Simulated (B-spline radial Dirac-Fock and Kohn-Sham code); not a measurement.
Yb⁴⁺: photoemission with 200 eV photons

System: ytterbium as Yb⁴⁺, [Xe] 4f12.

Input file task.json (cfg lists n, l and occupation; rrms is the nuclear radius in fm):

```json
{"items": [{
  "Z": 70,
  "q": 4,
  "cfg": [[1, 0, 2], [2, 0, 2], [2, 1, 6], [3, 0, 2], [3, 1, 6], [3, 2, 10], [4, 0, 2], [4, 1, 6], [4, 2, 10], [4, 3, 12], [5, 0, 2], [5, 1, 6]],
  "A": 174,
  "rrms": 5.3108,
  "do": ["binding", "quiet", "photo"],
  "hv": [21.22, 32.8, 51.8, 200.0, 400, 440.0, 600, 2984.4, 3680.0, 7300.0, 12000, 19200.0, 30000, 40000, 100000, 189000.0]
}]}
```

Command: `python xray_run.py task.json out`

Calculated with a B-spline atomic structure program, using Dirac-Hartree-Slater photoionisation with all multipoles and Dirac-Fock thresholds. The asymmetry parameter β is from the dipole term alone. Kinetic energies are from the vacuum level. Open shells are spread statistically over j, without multiplet splitting.

```csv
subshell,electrons,binding (eV),kinetic (eV),σ (kb),β
N6 (4f5/2),5.14,65.67,134.3,2500,0.39
N7 (4f7/2),6.86,64.09,135.9,3340,0.40
O1 (5s),2,114.7,85.28,76.2,1.78
O2 (5p1/2),2,85.18,114.8,45.1,-0.03
O3 (5p3/2),4,77.83,122.2,137,0.13
```

Branching ratios of the spin-orbit partners (statistical value in brackets): 4f 1.33 (1.33), 5p 3.04 (2.00).
